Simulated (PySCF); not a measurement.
An excited-state job on `S([C@@H](C)B(F)F)CC`.

Method: TDDFT CAM-B3LYP/def2-SVPD, vertical, gas phase, core orbitals frozen in the response (PySCF 2.14.0, density-fitted response routines). Geometry: GFN2-xTB. The input is one job of a driver script: a line of settings, then coordinates in Å.

Command:
```bash
OMP_NUM_THREADS=1 python probes_run.py task.json out
```

Input:
```
{"job": {"kind": "uv", "xc": "CAM-B3LYP", "basis": "def2-SVPD", "nstates": 8, "ntriplets": 3}, "charge": 0, "multiplicity": 1}
C      2.840740     0.513935     0.221129
C      1.470689     0.139978    -0.310797
S      0.337807    -0.210274     1.089300
C     -1.283866    -0.374138     0.165977
C     -2.180111    -1.372214     0.878393
B     -1.615530     1.153931     0.290603
F     -1.149518     2.054399    -0.565523
F     -2.293721     1.666882     1.300705
H      2.776278     1.408285     0.835612
H      3.248133    -0.291810     0.827075
H      3.517615     0.706564    -0.608262
H      1.039805     0.956508    -0.888533
H      1.518409    -0.762174    -0.922150
H     -1.018857    -0.728555    -0.830039
H     -1.682780    -2.335260     0.970639
H     -3.100606    -1.502102     0.312782
H     -2.431486    -1.011924     1.872640
```

Task: Estimate the output.

Result: 
```
coarse grid: 14808 points
cycle   1  E = -779.9955248790  dE =  8.464e-01  |g| = 6.421e-01  |ddm| = 5.903e+00
cycle   2  E = -779.9837437484  dE =  1.178e-02  |g| = 7.712e-01  |ddm| = 1.445e+00
cycle   3  E = -780.0773290798  dE = -9.359e-02  |g| = 4.951e-02  |ddm| = 6.618e-01
cycle   4  E = -780.0777982731  dE = -4.692e-04  |g| = 2.536e-02  |ddm| = 1.304e-01
cycle   5  E = -780.0779580652  dE = -1.598e-04  |g| = 4.978e-03  |ddm| = 4.769e-02
cycle   6  E = -780.0779643325  dE = -6.267e-06  |g| = 1.586e-03  |ddm| = 1.297e-02
final grid: 139344 points
cycle   7  E = -780.1721797033  dE = -5.666e-05  |g| = 4.106e-03  |ddm| = 7.928e-02
cycle   8  E = -780.1721803063  dE = -6.030e-07  |g| = 3.874e-03  |ddm| = 1.471e-02
cycle   9  E = -780.1721839111  dE = -3.605e-06  |g| = 3.403e-04  |ddm| = 5.842e-03
cycle  10  E = -780.1721839337  dE = -2.256e-08  |g| = 2.157e-04  |ddm| = 9.008e-04
cycle  11  E = -780.1721839458  dE = -1.215e-08  |g| = 2.916e-05  |ddm| = 3.882e-04
cycle  12  E = -780.1721839461  dE = -2.476e-10  |g| = 1.489e-05  |ddm| = 6.784e-05
converged SCF energy = -780.1721839461

Static polarisability (au): isotropic 84.615, principal 71.833 77.834 104.178

Singlet excitations
state   eV       nm        f      main configurations
  1   5.1568    240.4   0.01252   H->L 0.78
  2   6.3530    195.2   0.06440   H->L+2 0.48, H->L+1 0.32
  3   6.4595    191.9   0.01098   H->L+1 0.51, H->L+2 0.25
  4   6.9398    178.7   0.01600   H->L+3 0.85
  5   7.3560    168.5   0.03415   H->L+4 0.54, H->L+6 0.14, H->L+2 0.11
  6   7.4843    165.7   0.02748   H->L+5 0.30, H->L+7 0.20, H-1->L 0.16
  7   7.6901    161.2   0.04491   H->L+5 0.26, H->L+6 0.24, H-1->L 0.15
  8   7.8576    157.8   0.18366   H-1->L 0.38, H->L+4 0.24, H->L+7 0.12

Triplet excitations (Tamm-Dancoff, eV): 4.6256 5.7626 6.1247
```

The SCF starts on a coarse grid where the log names one; the energy can jump when the final grid takes over, and dE then counts from the start density on the new grid. H and L stand for HOMO and LUMO; the number after each pair is its weight.

Task: How does the lowest singlet excitation compare with the HOMO–LUMO gap?

Result: HOMO -8.10 eV and LUMO 0.71 eV give a gap of 8.81 eV; S1 at 5.16 eV lies 3.65 eV below it.

Task: Which computed singlet has the largest oscillator strength, and what do all of them sum to?

Result: State 8 at 7.86 eV (158 nm), f = 0.184; the 8 states sum to 0.394.

Summary of the converged run: HOMO -8.10 eV, LUMO 0.71 eV; lowest singlet 5.16 eV; lowest triplet 4.63 eV (Tamm–Dancoff); mean polarisability 84.6 au.

Task: Estimate the wall time. Hardware: an Arm Neoverse V1 with one thread, shared host with 64 logical CPUs at a one-minute load of 26. And the peak memory of the process?

Result: About 76 s (density and orbital grids were written too), with 1.1 GiB resident at the peak, the Python interpreter and its libraries included.

One conformer stands for the species.
Labels such as C1 count atoms from 1, the log's own numbers from 0.
